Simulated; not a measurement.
At13+, 72 electrons, occupied as [Xe] 4f14 5d4. All-electron calculation, Dirac Kohn-Sham, PBE, spin-unpolarised, spherical densities, point nucleus; open shells are shared between the two j in proportion to 2j + 1. Program: a radial shooting solver on a logarithmic mesh with Libxc functionals.

Normalised radial functions P(r) = r R(r) (large component), r in bohr:

| r | 4f5/2 | 5d3/2 |
|---|---|---|
| 0.002015 | 0.0000 | 0.0002 |
| 0.00303 | 0.0000 | 0.0005 |
| 0.004557 | 0.0000 | 0.0014 |
| 0.006853 | 0.0001 | 0.0038 |
| 0.01031 | 0.0003 | 0.0101 |
| 0.0155 | 0.0012 | 0.0266 |
| 0.0233 | 0.0050 | 0.0662 |
| 0.03505 | 0.0192 | 0.1508 |
| 0.0527 | 0.0676 | 0.2939 |
| 0.07925 | 0.2085 | 0.4403 |
| 0.1192 | 0.5346 | 0.3879 |
| 0.1792 | 1.0682 | -0.0728 |
| 0.2695 | 1.5493 | -0.6204 |
| 0.4053 | 1.5162 | -0.3803 |
| 0.6095 | 0.9313 | 0.6600 |
| 0.9166 | 0.3197 | 1.1993 |
| 1.378 | 0.0479 | 0.6767 |
| 2.073 | 0.0021 | 0.1247 |
| 3.117 | 0.0000 | 0.0048 |

4f5/2: eigenvalue -431.60 eV, 0 radial nodes, <r> = 0.411 bohr, 90 % of the charge inside 0.644 bohr. 5d3/2: eigenvalue -253.17 eV, 2 radial nodes at r = 0.171, 0.478 bohr, <r> = 0.964 bohr, 90 % of the charge inside 1.38 bohr.

Time and hardware: the calculation behind this took 0.23 s of wall time on one thread (processor not recorded).
